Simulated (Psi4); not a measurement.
The Psi4 input:
```
memory 2 GB

molecule {
1 1
  F    -0.60879721    1.07665952    0.03086995
  C    -0.00000000    0.00000000    0.00000000
  F    -0.62832655   -1.06492312   -0.04390022
  F     1.23712376   -0.01173641    0.01303027
}

set basis sto-3g

energy('m06-2x')
print_variables()
```

Q: What nuclear repulsion energy does Psi4 with M06-2X/STO-3G give?

A: 129.2936 Eh

Q: Estimate the total energy that M06-2X/STO-3G returns for this input.

A: -332.517131 Ha

Q: Estimate the number of basis functions that M06-2X/STO-3G returns for this input.

A: 20
